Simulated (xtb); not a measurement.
F₂O₂W, triplet, at a GFN2-xTB geometry (such geometries of metal compounds can be far from the true shape) (the multiplicity is a formal guess), atoms displaced at random by about 0.06 Å a coordinate; GFN2-xTB (xtb).

This input is right and runs as meant.

The xtb input:
```
$ xtb mol.xyz --gfn 2 --chrg 0 --uhf 2 --ohess --json

# file mol.xyz
5

W      0.05883736     0.02905891     0.00680190
O      1.26955972    -0.80548399    -0.89413614
O      0.66695832     0.31646729     1.59273269
F     -1.27684591     1.38877208    -0.05255998
F     -1.34634891    -0.79783225    -0.79293907
```

It converges to -20.04537 Eh.

Edit:
```diff
-$ xtb mol.xyz --gfn 2 --chrg 0 --uhf 2 --ohess --json
+$ xtb mol.xyz --gfn 2 --chrg 0 --uhf 2 --ohess --solvent --json
```

Question: What happens when this is run?

Answer: An option is misspelt. The program ignores the option; the run is otherwise unchanged.

Edit:
```diff
-$ xtb mol.xyz --gfn 2 --chrg 0 --uhf 2 --ohess --json
+$ xtb mol.xyz --gfn 2 --chrg 0 --uhf 2 --hess --json
```

Question: Predict the outcome of the edited job.

Answer: --hess was run on a geometry that wasn't optimised. The run ends without an error, but with the wrong result: -20.04303 Eh against -20.04537 Eh for the correct input (1.47 kcal/mol). Signs: gap 2.44 eV in place of 2.35 eV; gradient norm 0.025 Eh/bohr in place of 0.000 Eh/bohr.

Edit:
```diff
-$ xtb mol.xyz --gfn 2 --chrg 0 --uhf 2 --ohess --json
+$ xtb mol.xyz --gfn 3 --chrg 0 --uhf 2 --ohess --json
```

Question: What happens when this is run?

Answer: --gfn 3 names no method. The program accepts it and gives the same energy as the correct input, -20.04537 Eh, so here the slip does no harm.
